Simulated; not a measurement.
# Molecular dynamics of C$_{2}$H$_{9}$AlS

Input:

```yaml
crystal:
  periodic: [false, false, false]
  atoms:
    - { symbol: Al, position_ang: [-0.0766, -0.1819, -0.1159] }
    - { symbol: H, position_ang: [1.6662, 0.5054, -0.829] }
    - { symbol: C, position_ang: [0.4105, -1.0624, 1.5892] }
    - { symbol: C, position_ang: [-1.2483, -0.3579, -1.6962] }
    - { symbol: H, position_ang: [1.2666, 1.3336, -0.4871] }
    - { symbol: S, position_ang: [0.0915, 2.4111, 0.3416] }
    - { symbol: H, position_ang: [1.4214, -0.7569, 1.8897] }
    - { symbol: H, position_ang: [-0.2548, -0.8154, 2.4238] }
    - { symbol: H, position_ang: [0.4222, -2.1538, 1.5097] }
    - { symbol: H, position_ang: [-1.7479, -1.3268, -1.7988] }
    - { symbol: H, position_ang: [-2.0299, 0.4111, -1.7072] }
    - { symbol: H, position_ang: [-0.6524, -0.2033, -2.6059] }
    - { symbol: H, position_ang: [0.7315, 2.1972, 1.486] }
magnetization:
  spin_polarized: true
basis:
  gaussian: { orbitals: "6-31G" }
hamiltonian:
  xc: blyp
  dispersion: d4
md:
  timestep: 0.5
  n_steps: 150
  ensemble: nve
  temperature: 600.0
  initial_velocities: maxwell_boltzmann
  seed: 123895
```

Command:

```bash
$ dft run input.yaml --threads 1 --pin off --max-ram 2048MiB --backend cpu --events-out ev --progress --plain --runs-dir out
```

It starts from a rough guess of a transition structure, not a stationary point.

Output, in part (step lines, the closing report, with atoms numbered from 0):

```
md step     0: t =     0.00 fs  T =   600.0 K  F+E_penalty+E_count = -19649.03430907 eV  E_kin = 0.853116 eV  conserved = -19648.18119308 eV  (26 SCF iters)
[... lines left out ...]
Total energy: -19649.59943010 eV, -722.1094600794 hartree
Atom 0 at    -0.197733     0.026473     0.079700 Å, force     0.677146     0.908961     0.162872 eV/Å
Atom 1 at     5.141306    -2.022193    -3.751117 Å, force    -0.578732    -2.816051    -1.134117 eV/Å
Atom 2 at     0.389021    -1.262452     1.540799 Å, force     0.807340     0.421228     0.377904 eV/Å
Atom 3 at    -1.187356    -0.313287    -1.597731 Å, force    -2.167204    -0.217089     0.252584 eV/Å
Atom 4 at     5.268416    -1.403594    -3.501888 Å, force     0.578000     2.816293     1.134609 eV/Å
Atom 5 at    -0.040102     2.473863     0.338971 Å, force     0.589958    -0.935363     1.021341 eV/Å
Atom 6 at     0.186542    -0.716731     2.537354 Å, force     0.271974    -1.035140    -1.066334 eV/Å
Atom 7 at    -0.266977    -2.137019     1.384439 Å, force    -0.190186    -0.031221     0.455851 eV/Å
Atom 8 at     1.465033    -1.698497     1.535030 Å, force    -1.349243     0.985931    -0.072311 eV/Å
Atom 9 at    -1.166931    -1.292648    -2.098850 Å, force     1.050254    -0.004520    -0.322526 eV/Å
Atom 10 at    -2.277784    -0.426771    -1.265634 Å, force     0.516801     0.548385     0.237089 eV/Å
Atom 11 at    -1.254958     0.531106    -2.317737 Å, force     0.481384    -0.335055     0.118913 eV/Å
Atom 12 at     0.686075     2.635793     1.610920 Å, force    -0.687490    -0.306359    -1.165875 eV/Å
Dipole moment:    -0.010699    -0.666594     0.130703 e Å
```

The steps, from the saved trajectory:

```tsv
time (fs)	T (K)	potential energy less start (eV)	conserved less start (meV/atom)
0.0	600	0.000	0.00
2.5	500	0.143	0.09
5.0	384	0.309	0.13
7.5	406	0.277	0.15
10.0	597	0.004	0.03
12.5	642	-0.058	0.14
15.0	796	-0.278	0.00
17.5	779	-0.251	0.31
20.0	948	-0.494	-0.01
22.5	1064	-0.658	0.08
25.0	1144	-0.777	-0.25
27.5	1051	-0.643	-0.16
30.0	941	-0.482	0.18
32.5	1056	-0.649	-0.08
35.0	925	-0.456	0.45
37.5	1015	-0.591	-0.04
40.0	894	-0.415	0.16
42.5	910	-0.438	0.27
45.0	1076	-0.679	-0.24
47.5	888	-0.406	0.26
50.0	1003	-0.575	-0.11
52.5	1068	-0.668	-0.24
55.0	1045	-0.630	0.19
57.5	1168	-0.811	-0.28
60.0	1174	-0.820	-0.35
62.5	1015	-0.586	0.29
65.0	1224	-0.892	-0.33
67.5	1233	-0.905	-0.31
70.0	1059	-0.650	0.26
72.5	1161	-0.802	-0.31
75.0	998	-0.565	0.05
```

The run went to its last step. The conserved energy stayed within 0.45 meV per atom of its start (net change 0.052 meV per atom), so the integration is sound. The system heated up, since it started high on the potential surface and ran downhill. A run of 0.075 ps of so small a system gives no equilibrium averages. The orbitals stay closed-shell, which can raise the energy where a bond breaks towards radicals; this wasn't checked here. Limits of this set-up: no polarisation functions.

The step under study would form Al1–S6, H2–H5 and break Al1–H2, H5–S6. These pairs go: Al1–S6 2.64 → 2.47 Å, H2–H5 0.98 → 0.68 Å, Al1–H2 2.00 → 6.88 Å, H5–S6 1.80 → 7.61 Å. In the last frame they stand as after the step (other bonds may differ from the relaxed reactants and products). It ends as C2H7AlS + H2. Pairs count as bonded within 1.25 times the sum of covalent radii (0.12 Å more for H–H).

Last frame:

```xyz
13
Properties=species:S:1:pos:R:3
Al -0.198 0.026 0.080
H 5.141 -2.022 -3.751
C 0.389 -1.262 1.541
C -1.187 -0.313 -1.598
H 5.268 -1.404 -3.502
S -0.040 2.474 0.339
H 0.186 -0.717 2.537
H -0.267 -2.137 1.384
H 1.465 -1.698 1.535
H -1.167 -1.293 -2.099
H -2.278 -0.427 -1.266
H -1.255 0.531 -2.318
H 0.686 2.636 1.611
```

The run took 19 min on 1 thread of Arm Neoverse N1, with other jobs on the host, peak memory 0.14 GiB.
